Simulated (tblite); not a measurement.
C8H14Pt, singlet, geometry from GFN2-xTB (such geometries of metal compounds can be far from the true shape); IPEA1-xTB (tblite 0.6.0).

tblite was given this input:
```
$ tblite run mol.xyz --method ipea1 --charge 0 --spin 0 --json tblite.json --no-restart

# file mol.xyz
23

Pt     0.23665188     0.07965162     0.01883613
C     -1.32198396    -1.60420434     0.38348031
C     -1.30724301    -1.30506731    -1.00612455
C     -1.77317875     0.01982401    -1.16693467
C     -2.02422973     0.56002914     0.11503446
C     -1.76291452    -0.45721237     1.07296765
H     -1.15742121    -2.57858202     0.81840017
H     -1.16058169    -2.02123098    -1.80046326
H     -1.99263019     0.50122224    -2.10810169
H     -2.51441732     1.50049955     0.31654248
H     -1.99379500    -0.40292417     2.12624588
C      1.04055881     1.24735131     1.51785407
H      0.93660734     0.69375328     2.45523805
H      0.44354813     2.16136157     1.57751792
H      2.08619483     1.52599043     1.39779814
C      1.22608262     1.27537804    -1.33756058
H      0.65554629     2.20418710    -1.42720942
H      1.21302328     0.75402307    -2.29894153
H      2.25740630     1.52632325    -1.09548220
C      1.93708907    -1.08479146     0.11594111
H      1.94092812    -1.73377067    -0.76394951
H      1.85853415    -1.70445352     1.01361225
H      2.88312695    -0.54706789     0.15162773
```

Output, abridged:

```
xTB calculator
 | screened Coulomb repulsion
 | Coulomb electrostatics
 |  * isotropic Klopman-Ohno-Mataga-Nishimoto electrostatics
 |  * onsite third-order electrostatics
 | DFT-D3(BJ) dispersion correction

halogen bonding energy    0.0000000000000E+00 Eh
repulsion energy          5.4934794888386E-01 Eh
dispersion energy        -1.2337578636709E-02 Eh
number of electrons       5.6000000000000E+01 e
integral cutoff           4.0000000000000E+01 bohr

------------------------------------------------------------
  cycle        total energy    energy error   density error
------------------------------------------------------------
      1     -31.49380987639  -3.2030820E+01   5.6457592E-01
      2     -31.52262399302  -2.8814117E-02   3.2626068E-01
      3     -31.37033997445   1.5228402E-01   1.7084625E-01
      4     -31.55723666369  -1.8689669E-01   1.3945686E-02
      5     -31.55965692122  -2.4202575E-03   4.0439624E-03
      6     -31.55985166249  -1.9474127E-04   6.9126791E-04
      7     -31.55985281325  -1.1507645E-06   2.4618405E-04
      8     -31.55985285369  -4.0434792E-08   9.2162424E-05
      9     -31.55985286045  -6.7667685E-09   3.7079124E-05
     10     -31.55985287037  -9.9168460E-09   1.3351453E-05
------------------------------------------------------------

electronic energy        -3.2096863240618E+01 Eh
total energy             -3.1559852870371E+01 Eh

Post processing:
 | Mayer-Wiberg bond orders

[Info] JSON dump of results written to 'tblite.json'
```
